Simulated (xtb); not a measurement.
xtb input (GFN2-xTB):

```bash
xtb mol.xyz --gfn 2 --ohess tight --chrg 0 --uhf 0
```
mol.xyz:
```
2

Cs     0.00091057    -0.00271699    -3.97381055
F      0.03161022     0.03361620     3.98359145
```

From its output:

```
[ERROR] Program stopped due to fatal error
-3- Single point calculation terminated
-2- xtb_calculator_singlepoint: Electronic structure method terminated
-1- scf: Self consistent charge iterator did not converge
########################################################################
```

Convergence was not reached.
